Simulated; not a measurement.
Species: Bi. Configuration: [Hg] 6p3. Calculated with a radial shooting solver on a logarithmic mesh with Libxc functionals: Dirac Kohn-Sham, PBEsol, spin-unpolarised, spherical densities, point nucleus; open shells fill j = l - 1/2 first.

Normalised radial functions P(r) = r R(r) (large component), r in bohr:

```
   r/bohr * 6s1/2, o 6p3/2 (the largest magnitude, 0.764, reaches the edge; | marks zero, & curves that meet)
 0.001317                             o *
   0.0018                             o *
 0.002458                             o *
 0.003359                             o  *
 0.004588                             o  *
 0.006268                             o  *
 0.008564                             |o *
  0.01161                             |o*
  0.01586                             |*o
  0.02166                            *| o
  0.02959                          *  |  o
  0.04043                        *    |  o
  0.05523                         *   | o
  0.07546                            o*
   0.1031                          o  |    *
   0.1408                         o   |     *
   0.1909                            o*
   0.2607                     *       |   o
   0.3562                      *      |     o
   0.4866                            o|     *
   0.6648                     o       |             *
   0.9083                     o       |    *
    1.241              *              | o
    1.695  *                          |             o
    2.316    *                        |                    o
    3.139              *              |                   o
    4.288                       *     |             o
    5.858                            *|      o
    8.003                             *  o
    10.93                             *o
```

6s1/2: eigenvalue -13.908 eV, 5 radial nodes at r = 0.0183, 0.0741, 0.191, 0.428, 0.986 bohr, <r> = 2.19 bohr, 90 % of the charge inside 3.21 bohr. 6p3/2: eigenvalue -3.721 eV, 4 radial nodes at r = 0.0707, 0.201, 0.476, 1.18 bohr, <r> = 3.24 bohr, 90 % of the charge inside 4.95 bohr.

Cost: the run behind this took 0.26 s (wall time) on one thread (processor not recorded).
